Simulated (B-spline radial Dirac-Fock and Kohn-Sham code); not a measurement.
Method: Dirac-Fock ΔSCF + Breit + QED. Computed with a radial finite-basis atomic code. No correlation.

**Question.** An atom or ion in its tabulated ground configuration has these computed binding energies (the last is its least bound level). Which is it?

| level | binding energy (eV) |
| --- | --- |
| L3 | 24128.2 |
| M3 | 8553.4 |
| M4 | 7923.4 |
| N1 | 4758.6 |
| N2 | 4561.7 |
| N3 | 4100.9 |
| N4,5 | 3764.8 |

**Answer.** Fm⁵⁸⁺: Z = 100 with 42 electrons, [Kr] 4d6.

**Question.** Identify the element and charge state from the binding energies below (tabulated ground configuration; the least bound level is included).

```
level  binding energy (eV)
   1s             150899.4
   3s               9306.9
3d3/2               6657.7
3d5/2               6369.2
4p1/2               3435.7
4d3/2               2673.6
   4f               2167.6
```

**Answer.** No⁴³⁺: Z = 102 with 59 electrons, [Kr] 4d10 4f13. The hydrogen-like estimate √(E/Ry) = 105.3 for the K level lies 3.3 above Z (screening lowers it, relativity raises it); the outermost level, at 2167.6 eV, fixes the charge.

**Question.** Identify the element and charge state from the binding energies below (tabulated ground configuration; the least bound level is included).

| level | binding energy (eV) |
| --- | --- |
| 1s | 79081.0 |
| 2p3/2 | 12250.9 |
| 3p1/2 | 3712.0 |
| 3d5/2 | 2803.4 |
| 4s | 1372.3 |
| 4p3/2 | 1157.8 |
| 4f | 703.0 |

**Answer.** Pt²³⁺: Z = 78 with 55 electrons, [Kr] 4d10 4f9. The hydrogen-like estimate √(E/Ry) = 76.2 for the K level lies 1.8 below Z (screening lowers it, relativity raises it); the outermost level, at 703.0 eV, fixes the charge.

**Question.** An atom or ion in its tabulated ground configuration has these computed binding energies (the last is its least bound level). Which is it?

```tsv
level	binding energy (eV)
1s	33242.2
2s	7258.2
2p1/2	6973.8
2p3/2	6714.0
```

**Answer.** Sb⁴¹⁺: Z = 51 with 10 electrons, [He] 2s2 2p6. The hydrogen-like estimate √(E/Ry) = 49.4 for the K level lies 1.6 below Z (screening lowers it, relativity raises it); the outermost level, at 6714.0 eV, fixes the charge.
